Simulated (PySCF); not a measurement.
C3H12GaN, charge -2, singlet, at the geometry of the source list (a state made from the parent by changing its charge) (in this run its highest filled SCF level lies above zero, so its values depend strongly on the basis, on diffuse functions most of all); DF-B3LYP/6-31G** in PySCF.

The PySCF input:
```python
from pyscf import gto, scf, dft

mol = gto.Mole()
mol.atom = '''
    Ga   -0.28290000    0.13530000    0.23250000
    C     0.05570000    2.12290000   -0.08770000
    H     0.91000000    2.30420000   -0.74560000
    H     0.25980000    2.65030000    0.84830000
    H    -0.80720000    2.61490000   -0.54500000
    C     0.40490000   -0.70470000    1.96040000
    H     0.92140000    0.02460000    2.59360000
    H     1.10090000   -1.53050000    1.78490000
    H    -0.41880000   -1.11050000    2.55620000
    C    -1.85070000   -0.75650000   -0.72350000
    H    -2.60780000   -0.02440000   -1.01830000
    H    -2.35230000   -1.48810000   -0.08350000
    H    -1.54990000   -1.28340000   -1.63300000
    N     1.36130000   -0.64680000   -1.12510000
    H     1.46940000   -1.65140000   -1.01160000
    H     2.24800000   -0.20080000   -0.90400000
    H     1.13830000   -0.45510000   -2.09850000
'''
mol.basis = '6-31g**'
mol.charge = -2
mol.verbose = 4
mol.build()

mf = dft.RKS(mol)
mf.xc = 'b3lyp'
mf = mf.density_fit(auxbasis='def2-universal-jkfit')
mf.kernel()
mf.analyze()
```

Output, abridged:

```
PySCF version 2.14.0

[INPUT] verbose = 4
[INPUT] num. atoms = 17
[INPUT] num. electrons = 70
[INPUT] charge = -2
[INPUT] spin (= nelec alpha-beta = 2S) = 0
[INPUT] symmetry False subgroup None
[INPUT] Mole.unit = angstrom
[INPUT] Symbol           X                Y                Z      unit          X                Y                Z       unit  Magmom
[...]
nuclear repulsion = 384.756239499578
number of shells = 72
number of NR pGTOs = 287
number of NR cGTOs = 148
basis = 6-31g**
ecp = {}

******** <class 'pyscf.df.df_jk.DFRKS'> ********
method = DFRKS
initial guess = minao
damping factor = 0
level_shift factor = 0
DIIS = <class 'pyscf.scf.diis.CDIIS'>
diis_start_cycle = 1
diis_space = 8
diis_damp = 0
SCF conv_tol = 1e-09
SCF conv_tol_grad = None
SCF max_cycles = 50
direct_scf = False
XC library pyscf.dft.libxc version 7.1.2
    S. Lehtola, C. Steigemann, M. J. T. Oliveira, and M. A. L. Marques,  SoftwareX 7, 1–5 (2018)
XC functionals = b3lyp
    P. J. Stephens, F. J. Devlin, C. F. Chabalowski, and M. J. Frisch,  J. Phys. Chem. 98, 11623 (1994)
radial grids:
    Treutler-Ahlrichs [JCP 102, 346 (1995); DOI:10.1063/1.469408] (M4) radial grids

becke partition: Becke, JCP 88, 2547 (1988); DOI:10.1063/1.454033
pruning grids: <function nwchem_prune>
grids dens level: 3
symmetrized grids: False
atomic radii adjust function: <function treutler_atomic_radii_adjust>
small_rho_cutoff = 0
Set gradient conv threshold to 3.16228e-05
Initial guess from minao.
tot grids = 194856
******** <class 'pyscf.df.df.DF'> ********
auxbasis = def2-universal-jkfit
init E= -2100.20122611616
[...]
cycle= 1 E= -2100.19336477998  delta_E= 0.00786  |g|= 1.11  |ddm|= 5.98
[...]
cycle= 2 E= -2099.7027480206  delta_E= 0.491  |g|= 1.63  |ddm|= 10.7
[...]
cycle= 3 E= -2100.48509896007  delta_E= -0.782  |g|= 0.468  |ddm|= 11.6
[...]
cycle= 4 E= -2100.49901304361  delta_E= -0.0139  |g|= 0.461  |ddm|= 9.92
[...]
cycle= 5 E= -2100.5697001114  delta_E= -0.0707  |g|= 0.265  |ddm|= 2.17
[...]
cycle= 6 E= -2100.60942538831  delta_E= -0.0397  |g|= 0.108  |ddm|= 6.35
[...]
cycle= 7 E= -2100.61452484486  delta_E= -0.0051  |g|= 0.0588  |ddm|= 0.785
[...]
cycle= 8 E= -2100.61304652454  delta_E= 0.00148  |g|= 0.0727  |ddm|= 0.533
[...]
cycle= 9 E= -2100.61304939214  delta_E= -2.87e-06  |g|= 0.0727  |ddm|= 0.000409
[...]
cycle= 10 E= -2100.61541980954  delta_E= -0.00237  |g|= 0.0361  |ddm|= 0.426
[...]
cycle= 11 E= -2100.61625343855  delta_E= -0.000834  |g|= 0.00259  |ddm|= 0.476
[...]
cycle= 12 E= -2100.61625219118  delta_E= 1.25e-06  |g|= 0.00268  |ddm|= 0.0448
[...]
cycle= 13 E= -2100.61625579373  delta_E= -3.6e-06  |g|= 0.000764  |ddm|= 0.0237
[...]
cycle= 14 E= -2100.6162559737  delta_E= -1.8e-07  |g|= 0.000426  |ddm|= 0.00309
[...]
cycle= 15 E= -2100.61625608634  delta_E= -1.13e-07  |g|= 9.09e-05  |ddm|= 0.0068
[...]
cycle= 16 E= -2100.61625609005  delta_E= -3.71e-09  |g|= 4.44e-05  |ddm|= 0.000648
[...]
cycle= 17 E= -2100.61625609116  delta_E= -1.11e-09  |g|= 1.18e-05  |ddm|= 0.000434
[...]
cycle= 18 E= -2100.61625609122  delta_E= -5.64e-11  |g|= 6.54e-06  |ddm|= 6.52e-05
[...]
Extra cycle  E= -2100.61625609042  delta_E= 7.99e-10  |g|= 3.62e-05  |ddm|= 0.000581
converged SCF energy = -2100.61625609042
**** SCF Summaries ****
Total Energy =                       -2100.616256090419938
Nuclear Repulsion Energy =             384.756239499577930
One-electron Energy =                -3710.214076841905353
Two-electron Energy =                 1224.841581251907655
Two-electron Coulomb Energy =         1328.019696655097050
DFT Exchange-Correlation Energy =     -103.178115403189395
HOMO-LUMO gap [eV] =                     0.538632517914075
**** MO energy ****
[...]
 ** Mulliken pop on meta-lowdin orthogonal AOs  **
 ** Mulliken pop  **
 ** Mulliken atomic charges  **
charge of    0Ga =     -0.01390
charge of    1C =     -0.56328
charge of    2H =      0.00762
charge of    3H =      0.01802
charge of    4H =      0.01685
charge of    5C =     -0.56230
charge of    6H =      0.01644
charge of    7H =      0.00679
charge of    8H =      0.01621
charge of    9C =     -0.56244
charge of   10H =      0.01856
charge of   11H =      0.01773
charge of   12H =      0.00778
charge of   13N =     -0.54817
charge of   14H =      0.04072
charge of   15H =      0.04179
charge of   16H =      0.04158

WARN: System has nonzero charge -2; the dipole moment is origin-dependent.
Location of origin: [0. 0. 0.]

Dipole moment(X, Y, Z, Debye):  1.79101, -0.87319, -1.49550
```
